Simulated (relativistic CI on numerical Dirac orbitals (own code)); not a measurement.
# Inner-shell lines of Ar+

Computed by Dirac-Coulomb-Breit CI, orbitals from a KLI potential per configuration, a model potential for QED, unscaled Slater integrals (own radial code, finite nucleus).

CI space (outside the closed core 1s2 2p6): 2s2 3s2 3p5, 2s 3s2 3p6, 2s 3s2 3p5 4p, 2s2 3s 3p6, 2s 3s 3p6 4p. Levels of other configurations are missing.

The table holds the strongest lines. The upper levels have an inner-shell vacancy. Auger decay, open to those above the ionisation limit, is not computed, and radiative decays to configurations outside the model are missing too. Absolute energies can be off by a few tenths of a per cent, and with unscaled integrals term splittings come out 10 to 25 % too wide, so close lines can change order. LS names give the leading component, which can be well under half, for lower levels too. Brackets number the levels in order of energy.

```
  λ (Å)                      Upper                    Lower   A (s⁻¹)  gA (s⁻¹)
 39.721      2s 3s2 3p6 2S_1/2 [4]  2s2 3s2 3p5 2P°_1/2 [2]  2.21e+11  4.43e+11
39.6981      2s 3s2 3p6 2S_1/2 [4]  2s2 3s2 3p5 2P°_3/2 [1]  4.30e+11  8.60e+11
37.1281   2s 3s2 3p5 4p 4D_3/2 [8]  2s2 3s2 3p5 2P°_1/2 [2]  3.28e+08  1.31e+09
37.1221   2s 3s2 3p5 4p 4D_1/2 [9]  2s2 3s2 3p5 2P°_1/2 [2]  3.48e+07  6.97e+07
37.1164  2s 3s2 3p5 4p 2S_1/2 [11]  2s2 3s2 3p5 2P°_1/2 [2]  3.31e+09  6.63e+09
 37.115   2s 3s2 3p5 4p 4D_5/2 [7]  2s2 3s2 3p5 2P°_3/2 [1]  1.74e+09  1.05e+10
37.1081   2s 3s2 3p5 4p 4D_3/2 [8]  2s2 3s2 3p5 2P°_3/2 [1]  7.01e+08  2.81e+09
37.1062  2s 3s2 3p5 4p 2D_3/2 [12]  2s2 3s2 3p5 2P°_1/2 [2]  6.90e+09  2.76e+10
37.1021   2s 3s2 3p5 4p 4D_1/2 [9]  2s2 3s2 3p5 2P°_3/2 [1]  4.60e+08  9.21e+08
37.0992  2s 3s2 3p5 4p 2D_5/2 [10]  2s2 3s2 3p5 2P°_3/2 [1]  2.06e+10  1.24e+11
37.0991  2s 3s2 3p5 4p 4P_3/2 [14]  2s2 3s2 3p5 2P°_1/2 [2]  4.28e+09  1.71e+10
37.0964  2s 3s2 3p5 4p 2S_1/2 [11]  2s2 3s2 3p5 2P°_3/2 [1]  2.78e+10  5.55e+10
37.0939  2s 3s2 3p5 4p 4P_1/2 [15]  2s2 3s2 3p5 2P°_1/2 [2]  1.15e+09  2.30e+09
37.0897  2s 3s2 3p5 4p 4P_3/2 [16]  2s2 3s2 3p5 2P°_1/2 [2]  7.72e+09  3.09e+10
37.0862  2s 3s2 3p5 4p 2D_3/2 [12]  2s2 3s2 3p5 2P°_3/2 [1]  1.40e+10  5.59e+10
37.0835  2s 3s2 3p5 4p 2P_1/2 [17]  2s2 3s2 3p5 2P°_1/2 [2]  1.84e+10  3.69e+10
37.0823  2s 3s2 3p5 4p 4P_5/2 [13]  2s2 3s2 3p5 2P°_3/2 [1]  1.39e+09  8.33e+09
37.0791  2s 3s2 3p5 4p 4P_3/2 [14]  2s2 3s2 3p5 2P°_3/2 [1]  3.95e+09  1.58e+10
 37.074  2s 3s2 3p5 4p 4P_1/2 [15]  2s2 3s2 3p5 2P°_3/2 [1]  8.82e+08  1.76e+09
37.0698  2s 3s2 3p5 4p 4P_3/2 [16]  2s2 3s2 3p5 2P°_3/2 [1]  4.07e+09  1.63e+10
37.0635  2s 3s2 3p5 4p 2P_1/2 [17]  2s2 3s2 3p5 2P°_3/2 [1]  2.97e+08  5.94e+08
37.0577  2s 3s 3p6 4p 4P°_3/2 [24]    2s2 3s 3p6 2S_1/2 [3]  3.77e+07  1.51e+08
37.0303  2s 3s 3p6 4p 2P°_3/2 [26]    2s2 3s 3p6 2S_1/2 [3]  1.91e+10  7.65e+10
37.0296  2s 3s 3p6 4p 2P°_1/2 [27]    2s2 3s 3p6 2S_1/2 [3]  1.90e+10  3.80e+10
37.0281  2s 3s2 3p5 4p 2D_3/2 [18]  2s2 3s2 3p5 2P°_1/2 [2]  7.02e+09  2.81e+10
37.0082  2s 3s2 3p5 4p 2D_3/2 [18]  2s2 3s2 3p5 2P°_3/2 [1]  7.17e+08  2.87e+09
37.0052  2s 3s2 3p5 4p 2D_5/2 [19]  2s2 3s2 3p5 2P°_3/2 [1]  4.19e+09  2.52e+10
36.9997  2s 3s2 3p5 4p 2P_1/2 [20]  2s2 3s2 3p5 2P°_1/2 [2]  7.24e+09  1.45e+10
36.9989  2s 3s2 3p5 4p 2P_3/2 [21]  2s2 3s2 3p5 2P°_1/2 [2]  1.97e+09  7.89e+09
36.9798  2s 3s2 3p5 4p 2P_1/2 [20]  2s2 3s2 3p5 2P°_3/2 [1]  2.84e+09  5.68e+09
 36.979  2s 3s2 3p5 4p 2P_3/2 [21]  2s2 3s2 3p5 2P°_3/2 [1]  5.79e+09  2.31e+10
36.9435  2s 3s2 3p5 4p 2S_1/2 [22]  2s2 3s2 3p5 2P°_1/2 [2]  1.41e+09  2.82e+09
36.9237  2s 3s2 3p5 4p 2S_1/2 [22]  2s2 3s2 3p5 2P°_3/2 [1]  1.38e+09  2.76e+09
36.6993  2s 3s 3p6 4p 2P°_1/2 [28]    2s2 3s 3p6 2S_1/2 [3]  8.61e+09  1.72e+10
36.6973  2s 3s 3p6 4p 2P°_3/2 [29]    2s2 3s 3p6 2S_1/2 [3]  8.34e+09  3.34e+10
```

The run behind this needed 0.15 s of wall time on one thread (processor not recorded).
